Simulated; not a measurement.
`CB(C)N` + `C=C=N` → `C=C=NB(C)C` + NH₃  (ligand exchange at a B–N bond)

Isolated molecules relaxed with PBE0-D4/def2-TZVP; ΔE leaves out vibrations. CCSD(T)/CBS adds triple-zeta CCSD(T) − MP2 to the extrapolated MP2 energy (def2 sets, frozen cores). This one scheme is used for every species. DFT in def2-TZVPP. One conformer a species, not always the lowest.

Is it downhill or uphill in electronic energy at CCSD(T)/CBS, and by how much? (Estimate.)

The program gave: Uphill: ΔE = +14.8 kJ/mol.

What do these levels give: r2SCAN-D4, PBE0-D4, ωB97X-V, PBE0, MP2/def2-TZVPP, HF/CBS(def2)? (Best estimate.)

Computed: r2SCAN-D4 10.0, PBE0-D4 11.2, ωB97X-V 19.2, PBE0 12.8, MP2/def2-TZVPP 10.9, HF/CBS(def2) 17.7 kJ/mol.

Largest T1 diagnostic among the species: 0.015.

Wall times of runs on species here: CCSD(T)/def2-TZVPP single point (4 runs), 1.6 s to 19 min each. They ran on 2 to 4 threads of various AMD EPYC and Arm Neoverse processors (where recorded). Some shared hosts; development build.
